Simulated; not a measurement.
Relaxation of C2H3FSi (intended: SMILES FC#C[SiH3]; force-field geometry of the drawing). Method: PBE0/def2-TZVP, restricted as run.

Input:
```yaml
crystal:
  periodic: [false, false, false]
  atoms:
    - { symbol: F, position_ang: [2.9068, 0.8542, 1.1762] }
    - { symbol: C, position_ang: [1.7151, 0.504, 0.694] }
    - { symbol: C, position_ang: [0.6372, 0.1873, 0.2578] }
    - { symbol: Si, position_ang: [-0.9867, -0.29, -0.3992] }
    - { symbol: H, position_ang: [-1.6613, -1.1766, 0.5604] }
    - { symbol: H, position_ang: [-0.8093, -0.9943, -1.6778] }
    - { symbol: H, position_ang: [-1.8019, 0.9152, -0.6114] }
basis:
  gaussian: { orbitals: def2-TZVP }
hamiltonian:
  xc: pbe0
magnetization:
  spin_polarized: false
relax:
  f_tol: 0.004
  max_steps: 150
  escape_saddle: false
```

Output:

```
[...]
integrals: 0.05 GiB planned
916 factors; their error is unknown
mean field: 0.52 GiB planned
mean field evaluation 1: about -12703.4335 eV, gradient 4.7e1 eV
mean field evaluation 2: about -12697.2596 eV, gradient 6.5e1 eV
mean field evaluation 4: about -12708.1086 eV, gradient 3.1e0 eV
mean field evaluation 8: about -12708.1854 eV, gradient 2.8e-1 eV
mean field -12708.18548883 eV, -467.0172027969 hartree, gradient 7.2e-5 eV, S^2 0.000000; 0 other end points of the search recorded, 0 dependent functions left out
the calculation of the forces begins
reference -12708.18551670 eV, -467.0172038211 hartree; 19, 19 occupied and 129, 129 virtual orbitals, 916 factors
relax step   1: F+E_penalty+E_count = -12708.18548883 eV  Δ(F+E_penalty+E_count) = +0.000e0 eV  max|allowed force component| = 2.713e0 eV/Å  Δτ_max = 0.0000 Å  (25 SCF iters, accepted)
these checks for a lower state are left out or cut short: starts, cluster_reference, orbital_swaps, neighbouring_geometries, increment
integrals: 0.05 GiB planned
916 factors; their error is unknown
mean field: 0.52 GiB planned
mean field evaluation 16: about -12708.2034 eV, gradient 3.5e0 eV
mean field -12708.27948656 eV, -467.0206571500 hartree, gradient 2.3e-5 eV, S^2 0.000000; 0 other end points of the search recorded, 0 dependent functions left out
the calculation of the forces begins
reference -12708.27951450 eV, -467.0206581766 hartree; 19, 19 occupied and 129, 129 virtual orbitals, 916 factors
relax step   2: F+E_penalty+E_count = -12708.27948656 eV  Δ(F+E_penalty+E_count) = -9.400e-2 eV  max|allowed force component| = 1.204e0 eV/Å  Δτ_max = 0.0359 Å  (31 SCF iters, accepted)
these checks for a lower state are left out or cut short: starts, cluster_reference, orbital_swaps, neighbouring_geometries, increment
integrals: 0.05 GiB planned
916 factors; their error is unknown
mean field: 0.52 GiB planned
mean field -12708.29641471 eV, -467.0212792479 hartree, gradient 2.1e-5 eV, S^2 0.000000; 0 other end points of the search recorded, 0 dependent functions left out
the calculation of the forces begins
reference -12708.29644267 eV, -467.0212802754 hartree; 19, 19 occupied and 129, 129 virtual orbitals, 916 factors
relax step   3: F+E_penalty+E_count = -12708.29641471 eV  Δ(F+E_penalty+E_count) = -1.693e-2 eV  max|allowed force component| = 2.214e-1 eV/Å  Δτ_max = 0.0210 Å  (31 SCF iters, accepted)
these checks for a lower state are left out or cut short: starts, cluster_reference, orbital_swaps, neighbouring_geometries, increment
integrals: 0.05 GiB planned
916 factors; their error is unknown
mean field: 0.52 GiB planned
mean field evaluation 32: about -12708.2969 eV, gradient 2.6e-1 eV
mean field -12708.29696536 eV, -467.0212994838 hartree, gradient 2.2e-5 eV, S^2 0.000000; 0 other end points of the search recorded, 0 dependent functions left out
the calculation of the forces begins
reference -12708.29699331 eV, -467.0213005110 hartree; 19, 19 occupied and 129, 129 virtual orbitals, 916 factors
relax step   4: F+E_penalty+E_count = -12708.29696536 eV  Δ(F+E_penalty+E_count) = -5.506e-4 eV  max|allowed force component| = 2.955e-2 eV/Å  Δτ_max = 0.0027 Å  (32 SCF iters, accepted)
these checks for a lower state are left out or cut short: starts, cluster_reference, orbital_swaps, neighbouring_geometries, increment
integrals: 0.05 GiB planned
916 factors; their error is unknown
mean field: 0.52 GiB planned
mean field -12708.29698745 eV, -467.0213002957 hartree, gradient 6.7e-5 eV, S^2 0.000000; 0 other end points of the search recorded, 0 dependent functions left out
the calculation of the forces begins
reference -12708.29701540 eV, -467.0213013229 hartree; 19, 19 occupied and 129, 129 virtual orbitals, 916 factors
relax step   5: F+E_penalty+E_count = -12708.29698745 eV  Δ(F+E_penalty+E_count) = -2.209e-5 eV  max|allowed force component| = 2.501e-3 eV/Å  Δτ_max = 0.0009 Å  (19 SCF iters, accepted)
integrals: 0.05 GiB planned
916 factors; their error is unknown
mean field: 0.52 GiB planned
mean field -12708.29698745 eV, -467.0213002957 hartree, gradient 6.7e-5 eV, S^2 0.000000; 1 other end points of the search recorded, 0 dependent functions left out
the calculation of the forces begins
reference -12708.29701540 eV, -467.0213013229 hartree; 19, 19 occupied and 129, 129 virtual orbitals, 916 factors
Total energy: -12708.29701540 eV, -467.0213013229 hartree
Atom 0 at     2.857863     0.839825     1.156387 Å, force    -0.000675    -0.000222    -0.000254 eV/Å
Atom 1 at     1.724754     0.506836     0.697897 Å, force     0.001198     0.000430     0.000416 eV/Å
Atom 2 at     0.648609     0.190612     0.262434 Å, force    -0.002501    -0.000814    -0.000935 eV/Å
Atom 3 at    -0.976294    -0.286933    -0.395032 Å, force     0.001393     0.000419     0.000572 eV/Å
Atom 4 at    -1.657550    -1.181500     0.572672 Å, force     0.000475     0.000915    -0.001199 eV/Å
Atom 5 at    -0.798090    -0.997585    -1.685003 Å, force    -0.000498     0.000697     0.001291 eV/Å
Atom 6 at    -1.799393     0.928544    -0.609353 Å, force     0.000608    -0.001426     0.000108 eV/Å
Dipole moment:     0.002279     0.000663     0.000928 e Å
```

Vibrations at the relaxed geometry, end of the output:

```
the calculation of the forces begins
reference -12708.29700794 eV, -467.0213010487 hartree; 19, 19 occupied and 129, 129 virtual orbitals, 916 factors
Total energy: -12708.29701540 eV, -467.0213013229 hartree
Atom 0 at     2.857863     0.839825     1.156387 Å, force    -0.000673    -0.000221    -0.000254 eV/Å
Atom 1 at     1.724754     0.506836     0.697897 Å, force     0.001192     0.000429     0.000414 eV/Å
Atom 2 at     0.648609     0.190612     0.262434 Å, force    -0.002492    -0.000811    -0.000931 eV/Å
Atom 3 at    -0.976294    -0.286932    -0.395032 Å, force     0.001389     0.000416     0.000570 eV/Å
Atom 4 at    -1.657550    -1.181500     0.572671 Å, force     0.000474     0.000915    -0.001198 eV/Å
Atom 5 at    -0.798090    -0.997585    -1.685003 Å, force    -0.000498     0.000697     0.001291 eV/Å
Atom 6 at    -1.799393     0.928544    -0.609353 Å, force     0.000608    -0.001425     0.000108 eV/Å
Dipole moment:     0.002278     0.000662     0.000928 e Å
Vibrations: 147.38 147.39 438.87 438.89 523.07 680.23 680.24 930.78 943.64 943.66 1233.68 2241.11 2243.79 2243.79 2375.87 cm⁻¹, zero-point energy 1.005041 eV
```

Outcome: the intended bonds are there; minimum. Bonds are judged by distance (1.2 times the sum of covalent radii, 1.32 for bridging hydrogen, 1.5 where pieces are held stiffly; atoms across a flat four-ring of two O, N, S or halogen bridges, and doubly bridged s-block atoms, are not joined).
